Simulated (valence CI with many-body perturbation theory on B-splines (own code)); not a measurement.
Hyperfine factors and g values of Sg⁹⁹⁺

Computed by configuration interaction combined with many-body perturbation theory (CI+MBPT): five valence electrons over a frozen Dirac-Fock core [He], radial functions for each j: 9 s, 9 p, 8 d, 6 f, 3 g, 1 h, with the one-electron correlation potential Σ1 (screened to all orders), the two-electron term Σ2, the three-electron term Σ3, Breit, model QED; selected single and double excitations, second order for the rest (own B-spline code, finite nucleus).

No measured spectrum was set against this ion. As an estimate, large intervals hold to a few tenths of a per cent, small ones and those within an open d or f shell to about a per cent. Among the levels kept, up to 1500 cm⁻¹ of a level comes from second order outside the variational space, and about a tenth of that is noise between levels of different J, which matters for small intervals.

A/g_I is the dipole constant over the nuclear g factor μ/I (μ in nuclear magnetons, uniformly magnetised nucleus), B/Q the quadrupole constant per barn. Both hold the static response of the core; the bare values leave it out. Large factors of s and p1/2 electrons are usually good to 5 to 10 %; those of open d and f shells near neutrality can be off by tens of per cent, and small factors of p3/2, d and f electrons come from cancelling terms and can be off by a factor of two or in sign, in half-filled shells by more. B is blank for J = 1/2, where it vanishes, and for nearly pure S terms. Energies count from the lowest level.

Levels are named by their leading jj configuration (3d3/2^4 stands for four electrons in 3d with j = 3/2), which in mixed levels can hold well under half, so a name can repeat and another be missing. Letters in brackets count levels of one name in rising energy.

| Level | E (× 10³ cm⁻¹) | g | A/g_I (MHz) | A/g_I bare | B/Q (MHz/b) | B/Q bare |
| --- | --- | --- | --- | --- | --- | --- |
| (2s^2 2p1/2^2 2p3/2) J=3/2 | 0.00 | 1.261 | 2750000 | 2800000 | 5880000 | 5890000 |
| (2s^2 2p1/2 2p3/2^2) J=3/2 | 66119 | 1.400 | -9970000 | -9880000 | 134000 | 134000 |
| (2s^2 2p1/2 2p3/2^2) J=5/2 | 66240 | 1.114 | 1.55e+07 | 1.55e+07 | -6500 | -6510 |
| (2s^2 2p1/2 2p3/2^2) J=1/2 | 67071 | 0.544 | 6.65e+07 | 6.63e+07 |  |  |
| (2s 2p1/2^2 2p3/2^2) J=5/2 | 71082 | 1.387 | 3.64e+07 | 3.62e+07 | 318000 | 318000 |
| (2s 2p1/2^2 2p3/2^2) J=1/2 | 72570 | 1.896 | 1.71e+08 | 1.70e+08 |  |  |
| (2s 2p1/2^2 2p3/2^2) J=3/2 | 72591 | 1.132 | -3.10e+07 | -3.06e+07 | -270000 | -270000 |
| (2s^2 2p3/2^3) J=3/2 | 133580 | 1.253 | 2790000 | 2840000 | -6050000 | -6060000 |
| (2s 2p1/2 2p3/2^3) J=3/2 [a] | 137760 | 1.561 | 3.58e+07 | 3.54e+07 | -4600000 | -4610000 |
| (2s 2p1/2 2p3/2^3) J=5/2 | 138070 | 1.237 | 4.94e+07 | 4.91e+07 | -6290000 | -6290000 |
| (2s 2p1/2 2p3/2^3) J=3/2 [b] | 139160 | 0.942 | 766000 | 1000000 | -2290000 | -2290000 |
| (2s 2p1/2 2p3/2^3) J=1/2 | 139180 | 1.295 | -7.51e+07 | -7.43e+07 |  |  |
| (2s^2 2p1/2^2 3s) J=1/2 | 140260 | 1.956 | 4.94e+07 | 4.91e+07 |  |  |
| (2s^2 2p1/2^2 3p1/2) J=1/2 | 141760 | 0.615 | 2.04e+07 | 2.03e+07 |  |  |
| (2p1/2^2 2p3/2^3) J=3/2 | 144660 | 1.257 | 2630000 | 2760000 | -5940000 | -5950000 |
| (2s^2 2p1/2^2 3p3/2) J=3/2 | 161380 | 1.301 | 863000 | 886000 | 1940000 | 1940000 |
| (2s^2 2p1/2^2 3d3/2) J=3/2 | 162480 | 0.765 | 488000 | 489000 | 360000 | 361000 |
| (2s^2 2p1/2^2 3d5/2) J=5/2 | 166670 | 1.170 | 159000 | 159000 | 338000 | 340000 |
| (2s 2p3/2^4) J=1/2 | 205950 | 1.865 | 1.73e+08 | 1.71e+08 |  |  |
| (2s^2 2p1/2 2p3/2 3s) J=3/2 [a] | 206760 | 1.618 | 4970000 | 4930000 | 3910000 | 3910000 |
| (2s^2 2p1/2 2p3/2 3s) J=5/2 | 206860 | 1.255 | 2.50e+07 | 2.49e+07 | 5880000 | 5890000 |
| (2s^2 2p1/2 2p3/2 3s) J=1/2 | 206890 | 1.261 | -3.41e+07 | -3.39e+07 |  |  |
| (2s^2 2p1/2 2p3/2 3s) J=3/2 [b] | 206980 | 0.895 | 1.54e+07 | 1.55e+07 | 3270000 | 3280000 |
| (2s^2 2p1/2 2p3/2 3p1/2) J=1/2 | 208210 | 1.704 | -2.44e+07 | -2.43e+07 |  |  |
| (2s^2 2p1/2 2p3/2 3p1/2) J=3/2 [a] | 208230 | 1.079 | 1.22e+07 | 1.22e+07 | 1160000 | 1160000 |
| (2s^2 2p1/2 2p3/2 3p1/2) J=5/2 | 208280 | 0.989 | 1.91e+07 | 1.91e+07 | 5850000 | 5860000 |
| (2s^2 2p1/2 2p3/2 3p1/2) J=3/2 [b] | 209100 | 1.256 | 4400000 | 4450000 | 5940000 | 5950000 |
| (2s^2 2p1/2^2 4s) J=1/2 | 209820 | 1.977 | 1.99e+07 | 1.97e+07 |  |  |
| (2s^2 2p1/2^2 4p1/2) J=1/2 | 210400 | 0.639 | 8240000 | 8230000 |  |  |
| (2s 2p1/2^2 2p3/2 3s) J=5/2 | 211220 | 1.528 | 4.59e+07 | 4.56e+07 | 5930000 | 5940000 |
| (2p1/2 2p3/2^4) J=1/2 | 211390 | 0.544 | 6.69e+07 | 6.67e+07 |  |  |
| (2s 2p1/2^2 2p3/2 3s) J=3/2 [a] | 211650 | 1.358 | 5.13e+07 | 5.09e+07 | 3020000 | 3030000 |
| (2s 2p1/2^2 2p3/2 3s) J=1/2 | 212570 | 0.807 | -6.91e+07 | -6.83e+07 |  |  |
| (2s 2p1/2^2 2p3/2 3s) J=3/2 [b] | 212740 | 1.338 | -1.72e+07 | -1.69e+07 | 4300000 | 4310000 |
| (2s 2p1/2^2 2p3/2 3p1/2) J=5/2 | 212810 | 1.262 | 4.01e+07 | 3.98e+07 | 5880000 | 5890000 |
| (2s 2p1/2^2 2p3/2 3p1/2) J=3/2 [a] | 212860 | 1.584 | 5.06e+07 | 5.02e+07 | 4060000 | 4070000 |
| (2s 2p1/2^2 2p3/2 3p1/2) J=1/2 | 214050 | 1.250 | -5.95e+07 | -5.88e+07 |  |  |
| (2s 2p1/2^2 2p3/2 3p1/2) J=3/2 [b] | 214050 | 0.933 | -2.03e+07 | -2.00e+07 | 3210000 | 3210000 |
| (2s^2 2p1/2^2 4p3/2) J=3/2 | 218500 | 1.316 | 391000 | 401000 | 850000 | 851000 |
| (2s^2 2p1/2^2 4d3/2) J=3/2 | 218920 | 0.780 | 209000 | 209000 | 169000 | 170000 |

Time and hardware: the calculation behind this took 2.8 min of wall time on one thread of Intel Xeon Platinum 8581C (Emerald Rapids). The host was shared with other jobs, which can slow a run.
